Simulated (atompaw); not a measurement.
## Scattering properties, PAW (atompaw) potential for Pr

praseodymium (Pr), PAW, made with atompaw 4.2.0.5 (PBE, scalar-relativistic). Core [Kr] 4d10, reference 4f2 5s2 5p6 5d1 6s2 6p0. Waves: 5s (bound); 6s (bound); 5p (bound); 6p (bound, empty); 5d (bound); 5d channel at 0.75 Ry; 4f (bound); 4f channel at -0.1 Ry. Local part: troulliermartins scheme with l = 4 at -0.5 Ry, radius 2.00 bohr. Core correction: smooth core density matched at 2.10 bohr. Augmentation charge: sinc compensation charge, radius 1.90 bohr; PAW radius 2.60 bohr; waves and projectors: bloechl.

The phase is arctan(r·u′/u) with u = r·R(r), unwrapped; energies in Ry, scanned from -5 to 5 Ry. A pole is an energy at which the radial function vanishes at the test radius. The pseudo phase is shifted by a multiple of π to meet the all-electron one at the reference energy, and phase errors are pseudo minus all-electron; the curves can meet again beyond the range given. Levels narrower than the energy grid can be missing from the lists of poles.

```json
{"channel": "s", "radius (bohr)": "2.60", "reference energy (Ry)": "-0.28", "poles, all-electron": "-2.86, 4.79", "poles, pseudo": "-2.86, 0.98", "unbroken range about the reference energy with phases within 0.05 rad": "below 0.4", "phase error 1 Ry above the reference energy (rad)": "-0.321"}
{"channel": "p", "radius (bohr)": "2.60", "reference energy (Ry)": "-0.10", "poles, all-electron": "-1.26", "poles, pseudo": "-1.26, 4.67", "unbroken range about the reference energy with phases within 0.05 rad": "below 1.8", "phase error 1 Ry above the reference energy (rad)": "-0.002"}
{"channel": "d", "radius (bohr)": "2.60", "reference energy (Ry)": "-0.22", "poles, all-electron": "1.19", "poles, pseudo": "1.14, 1.26", "unbroken range about the reference energy with phases within 0.05 rad": "below 1.2", "phase error 1 Ry above the reference energy (rad)": "-0.000"}
{"channel": "f", "radius (bohr)": "2.60", "reference energy (Ry)": "-0.46", "poles, all-electron": "-0.37, 4.37", "poles, pseudo": "-0.37", "unbroken range about the reference energy with phases within 0.05 rad": "below 1.6", "phase error 1 Ry above the reference energy (rad)": "+0.001"}
```

Phases in the s channel:

```tsv
E (Ry)	all-electron	pseudo
-5.00	1.348	1.347
-4.52	1.318	1.316
-4.04	1.259	1.257
-3.56	1.038	1.034
-3.08	-1.349	-1.349
-2.60	-1.664	-1.665
-2.12	-1.744	-1.745
-1.64	-1.798	-1.800
-1.16	-1.855	-1.857
-0.68	-1.930	-1.930
-0.20	-2.047	-2.047
0.28	-2.274	-2.288
0.76	-2.809	-3.242
1.24	-3.692	-5.869
1.72	-4.197	-7.026
2.20	-4.412	-7.415
2.68	-4.523	-7.580
3.16	-4.591	-7.671
3.64	-4.638	-7.729
4.12	-4.673	-7.771
4.60	-4.702	-7.803
```

The atompaw run behind this took 8.7 s of wall time on one thread (processor not recorded).
